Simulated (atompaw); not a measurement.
## Pseudopotential generation for Ge: PAW (atompaw), LDA (PW92), scalar-relativistic.

```json
{"Element": "germanium", "Generator": "atompaw 4.2.0.5", "Type": "PAW", "Functional": "LDA (PW92)", "Relativity": "scalar-relativistic", "Frozen core": "[Ar]", "Valence charge": "14", "Reference configuration": "3d10 4s2 4p2", "Partial waves": "4s (bound): rc 1.85 bohr; 4s channel at 3.05 Ry: rc 1.85 bohr; 4p (bound): rc 1.85 bohr; 4p channel at 2.65 Ry: rc 1.80 bohr; 3d (bound): rc 1.30 bohr; 3d channel at -1.33 Ry: rc 1.30 bohr", "Local potential": "bessel scheme, radius 1.50 bohr", "Core correction": "smooth core density matched at 1.35 bohr", "Augmentation charge": "besselshape compensation charge, radius 1.70 bohr; PAW radius 1.85 bohr; waves and projectors: custom rrkj gramschmidtortho"}
```

All-electron outer shells of the reference configuration (LDA (PW92), scalar-relativistic, ld1.x):

```json
{"shell": "3s", "level (eV)": "-167.74", "outermost node (bohr)": "0.26", "outermost maximum (bohr)": "0.54"}
{"shell": "3p", "level (eV)": "-115.39", "outermost node (bohr)": "0.23", "outermost maximum (bohr)": "0.54"}
{"shell": "3d", "level (eV)": "-29.56", "outermost node (bohr)": "–", "outermost maximum (bohr)": "0.50"}
{"shell": "4s", "level (eV)": "-11.95", "outermost node (bohr)": "0.77", "outermost maximum (bohr)": "1.73"}
{"shell": "4p", "level (eV)": "-4.05", "outermost node (bohr)": "0.82", "outermost maximum (bohr)": "2.19"}
```

Results:

```
Cutoffs needed                                           : 90 Ry and 140 Ry (the cutoffs (Ry, on a coarse ladder) from which the occupation-weighted sum of valence levels, in a spherical-Bessel basis at the reference potential, stays within 10 and 1 mRy of its value at 400 Ry)
Ghost test                                               : no extra level below or beside the all-electron valence levels (s, p, d, f tested) (spherical-Bessel basis up to 400 Ry, 20 bohr box)
Lowest eigenvalue of the overlap operator                : 0.38 (s channel)
Overlap eigenvalues printed by atompaw (projector basis) : 0.000707, 0.363, 1.24, 2.21, 5.46, 18.7
Share of each valence orbital outside the PAW sphere     : 4s 57 %, 4p 80 %, 3d 2 %
```

Generation and tests took about 10 s on one core of a shared server CPU.
